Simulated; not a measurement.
All-electron atom: Lr2+ in [Rn] 5f14 7s1 (the NIST ground configuration). Method: Dirac Kohn-Sham, PBE, spin-unpolarised, spherical densities, point nucleus; computed with a radial shooting solver on a logarithmic mesh with Libxc functionals.

Unscreened Slater integrals over Kohn-Sham orbitals (cm^-1). Large and small components are both included.

integral          value
F0(7s1/2,7s1/2)   66080
F0(7s1/2,5f7/2)   83441
G3(7s1/2,5f7/2)  4667.3
F0(7s1/2,5f5/2)   83677
G3(7s1/2,5f5/2)  4374.8
F0(7s1/2,6p3/2)   79477
G1(7s1/2,6p3/2)   11776
F0(5f7/2,5f7/2)  199140
F2(5f7/2,5f7/2)   98280
F4(5f7/2,5f7/2)   64135
F6(5f7/2,5f7/2)   47103
F0(5f7/2,5f5/2)  202350
F2(5f7/2,5f5/2)   99969
F4(5f7/2,5f5/2)   65293
G2(5f7/2,5f5/2)   99768
G4(5f7/2,5f5/2)   65187
G6(5f7/2,5f5/2)   47905
F0(5f7/2,6p3/2)  145890
F2(5f7/2,6p3/2)   59978
G2(5f7/2,6p3/2)   35426
G4(5f7/2,6p3/2)   26519
F0(5f5/2,5f5/2)  205700
F2(5f5/2,5f5/2)  101840
F4(5f5/2,5f5/2)   66600
F0(5f5/2,6p3/2)  147020
F2(5f5/2,6p3/2)   59127
G2(5f5/2,6p3/2)   33374
G4(5f5/2,6p3/2)   25223
F0(6p3/2,6p3/2)  125710
F2(6p3/2,6p3/2)   68620

Cost: the run behind this took 0.24 s of wall time on one thread (processor not recorded).
